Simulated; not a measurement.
Reaction (redistribution): `[AlH2][N]1[CH2][AlH]1` + `[CH3][Al]([CH3])[CH2]Cl` → `[CH3][Al]([AlH2])[CH2]Cl` + `C[N]1[CH2][AlH]1`

Program: an electronic-structure code. Geometries: PBE0-D4/def2-TZVP. ΔE: electronic, gas phase. CBS: MP2 limit from def2 TZ/QZ plus the TZ coupled-cluster correction, frozen cores. DFT in def2-TZVPP. One conformer a species, not always the lowest. Close contacts that the SMILES don't draw, and that count in the energies: Cl···Al 2.50 Å in `[CH3][Al]([CH3])[CH2]Cl`; Cl···Al 2.50 Å in `[CH3][Al]([AlH2])[CH2]Cl`.

`[AlH2][N]1[CH2][AlH]1`:

Z-matrix (Å, degrees):
```
C
N 1 1.532
Al 1 1.898 2 60.5
H 1 1.090 2 114.4 3 115.6
H 1 1.090 2 114.3 3 -115.6
Al 2 1.768 1 131.5 3 180.0
H 3 1.569 1 165.9 2 180.0
H 6 1.587 2 117.3 1 -180.0
H 6 1.589 2 120.3 1 -0.0
```

`[CH3][Al]([CH3])[CH2]Cl`:

Z-matrix (Å, degrees):
```
C
Al 1 1.952
H 1 1.096 2 110.7
H 1 1.093 2 112.1 3 -119.7
H 1 1.094 2 111.9 3 118.9
C 2 1.952 1 124.5 3 -76.2
C 2 1.969 1 117.7 3 100.2
Cl 2 2.498 1 109.6 3 151.3
H 6 1.093 2 112.1 1 -163.8
H 6 1.096 2 110.7 1 76.5
H 6 1.094 2 111.9 1 -42.4
H 7 1.088 2 122.3 1 -165.2
H 7 1.088 2 122.3 1 -11.4
```

`[CH3][Al]([AlH2])[CH2]Cl`:

Cartesian coordinates in Å:
```
C 1.522 -0.524 1.242
Al -0.022 -0.101 0.117
Al -1.197 -1.576 -1.660
C -0.770 1.717 0.333
Cl 0.370 2.053 -1.083
H 2.231 -1.190 0.742
H 1.197 -1.033 2.157
H 2.059 0.379 1.546
H -0.510 -2.843 -2.347
H -2.677 -1.246 -2.167
H -1.762 1.990 -0.016
H -0.442 2.374 1.136
```

`C[N]1[CH2][AlH]1`:

Z-matrix (Å, degrees):
```
C
N 1 1.423
H 1 1.093 2 110.4
H 1 1.100 2 111.7 3 120.1
H 1 1.100 2 111.7 3 -120.1
C 2 1.502 1 120.5 3 -180.0
Al 2 1.723 1 167.0 3 0.1
H 6 1.096 2 114.6 1 -64.5
H 6 1.096 2 114.6 1 64.5
H 7 1.572 2 145.6 1 -0.1
```

(1) Is it downhill or uphill in electronic energy at CCSD(T)/CBS, and by how much? (Estimate.)

(2) What do these levels give: PBE-D4, r2SCAN-D4, ωB97X-V, ωB97M-V, B2PLYP, r2SCAN, PBE0, MP2/def2-TZVPP, CCSD/def2-TZVPP, CCSD(T)/def2-TZVPP, SCS-MP2/def2-QZVPP, HF/CBS(def2)? (Best estimate.)

Largest T1 diagnostic among the species: 0.015.

## Answers

(1) The program gave: Uphill: ΔE = +40.7 kcal/mol.

(2) The program gave: PBE-D4 35.4, r2SCAN-D4 41.0, ωB97X-V 39.1, ωB97M-V 42.9, B2PLYP 41.4, r2SCAN 41.0, PBE0 36.1, MP2/def2-TZVPP 43.3, CCSD/def2-TZVPP 39.9, CCSD(T)/def2-TZVPP 40.0, SCS-MP2/def2-QZVPP 42.6, HF/CBS(def2) 40.6 kcal/mol.

From PBE to PBE0 (25 % exact exchange), in def2-TZVPP and without D4, ΔE moves by +1.0 kcal/mol.

Wall times of runs on species here (9 to 13 atoms): PBE-D4/def2-TZVPP single point (4 runs), 2.7 to 5.5 s each on 2 to 4 threads; r2SCAN-D4/def2-TZVPP single point (4 runs), 5.5 to 11 s each on 2 to 4 threads; B97M-V/def2-TZVPP single point (2 runs), 12 to 13 s each on 2 threads; wB97M-V/def2-TZVPP single point (4 runs), 12 to 26 s each on 2 to 4 threads; PBE0-D4/def2-TZVP relaxation (4 runs), 29 s to 3.5 min each on 2 to 4 threads; PBE0-D4/def2-TZVP vibrational analysis (2 runs), 2.3 min each on 2 threads. They ran on Arm Neoverse N1 or Arm Neoverse V2. The hosts were shared, so the times are rough. The program was a development build.
